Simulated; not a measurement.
The numbers below are computed, except where a source is named.
Kinetic energies: the exact non-interacting value of the Kohn-Sham orbitals and orbital-free approximations, as 100 (|E| - |E exact|)/|E exact|, negative where the magnitude is too small. Species: Bi4+ [Xe] 4f14 5d10 6s1; Lr2+ [Rn] 5f14 7s1; Si4+ [Ne]; Mg8+ [He] 2s2. Level of theory: non-relativistic Kohn-Sham, exchange-only B88, spin-polarised, spherical densities, point nucleus (a radial shooting solver on a logarithmic mesh with Libxc functionals). Every spin shell is full or empty, so the densities are truly spherical. Functionals are evaluated on that one density, not self-consistently.

exact (hartree): Bi4+ 20092.6; Lr2+ 33557.7; Si4+ 285.158; Mg8+ 161.953
Thomas-Fermi: Bi4+ -4.55; Lr2+ -4.24; Si4+ -7.51; Mg8+ -10.90
von Weizsacker: Bi4+ -65.03; Lr2+ -67.50; Si4+ -35.79; Mg8+ -11.93
TF + vW: Bi4+ +30.42; Lr2+ +28.26; Si4+ +56.70; Mg8+ +77.16
TF + vW/9: Bi4+ -0.67; Lr2+ -0.63; Si4+ -0.37; Mg8+ -1.12
TF + vW/5: Bi4+ +2.44; Lr2+ +2.26; Si4+ +5.33; Mg8+ +6.71
LC94: Bi4+ +0.03; Lr2+ +0.04; Si4+ +0.25; Mg8+ -1.07
APBEK: Bi4+ +0.05; Lr2+ +0.06; Si4+ +0.37; Mg8+ -1.04
revAPBEK: Bi4+ +0.19; Lr2+ +0.18; Si4+ +0.77; Mg8+ -0.28
Perdew 92: Bi4+ -0.66; Lr2+ -0.62; Si4+ -0.36; Mg8+ -1.10
Thakkar: Bi4+ -0.78; Lr2+ -0.84; Si4+ +0.09; Mg8+ -0.89
Pearson: Bi4+ -0.82; Lr2+ -0.76; Si4+ -1.67; Mg8+ -5.10
LKT: Bi4+ +15.70; Lr2+ +14.48; Si4+ +33.10; Mg8+ +49.40
PG1: Bi4+ +12.24; Lr2+ +11.26; Si4+ +27.07; Mg8+ +42.26
DePristo-Kress: Bi4+ -0.19; Lr2+ -0.19; Si4+ +0.21; Mg8+ -2.31
Ernzerhof: Bi4+ -0.46; Lr2+ -0.45; Si4+ +0.45; Mg8+ +0.81

Cost: 4 timed runs behind this took 0.12 to 0.51 s of wall time each, on one thread of Arm Neoverse N1. The hosts were shared, so the times are rough.
